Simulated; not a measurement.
Bk+, 96 electrons, occupied as [Rn] 5f10 (not the ground configuration). All-electron calculation, Dirac Kohn-Sham, PBE, spin-unpolarised, spherical densities, point nucleus; open shells fill j = l - 1/2 first. Program: a radial shooting solver on a logarithmic mesh with Libxc functionals. Some entries of the table are withheld. Estimate them.

| orbital | occ. | eigenvalue (hartree) | <1/r> (bohr^-1) |
|---|---|---|---|
| 1s1/2 | 2 | -4851.317 | 136.2 |
| 2s1/2 | 2 | -924.6311 | 34.81 |
| 2p1/2 | 2 | -892.6407 | 34.64 |
| 2p3/2 | 4 | -708.7975 | 24.24 |
| 3s1/2 | 2 | -237.2789 | 12.56 |
| 3p1/2 | 2 | -222.8196 | 12.44 |
| 3p3/2 | 4 | -179.8637 | 9.677 |
| 3d3/2 | 4 | -157.6265 | 9.581 |
| 3d5/2 | 6 | -149.1992 | 9.058 |
| 4s1/2 | 2 | -62.28405 | 5.385 |
| 4p1/2 | 2 | -55.68390 | (1) |
| 4p3/2 | 4 | -44.18771 | (2) |
| 4d3/2 | 4 | -33.88891 | 4.144 |
| 4d5/2 | 6 | -31.81876 | 3.960 |
| 4f5/2 | 6 | (3) | 3.712 |
| 4f7/2 | 8 | (4) | 3.643 |
| 5s1/2 | 2 | -14.12934 | 2.425 |
| 5p1/2 | 2 | (5) | 2.309 |
| 5p3/2 | 4 | (6) | 1.950 |
| 5d3/2 | 4 | -4.73292 | 1.728 |
| 5d5/2 | 6 | -4.30516 | 1.655 |
| 6s1/2 | 2 | -2.07071 | (7) |
| 6p1/2 | 2 | -1.30948 | 0.8755 |
| 6p3/2 | 4 | -0.88508 | 0.7140 |
| 5f5/2 | 6 | -0.22824 | 1.071 |
| 5f7/2 | 4 | -0.17877 | 1.023 |

Answer. 
(1) 4p1/2 <1/r> (bohr^-1): 5.264
(2) 4p3/2 <1/r> (bohr^-1): 4.319
(3) 4f5/2 eigenvalue (hartree): -18.25376
(4) 4f7/2 eigenvalue (hartree): -17.69061
(5) 5p1/2 eigenvalue (hartree): -11.47181
(6) 5p3/2 eigenvalue (hartree): -8.58519
(7) 6s1/2 <1/r> (bohr^-1): 0.9992

Run time: the calculation behind this took 0.25 s (wall time) on one thread (processor not recorded).
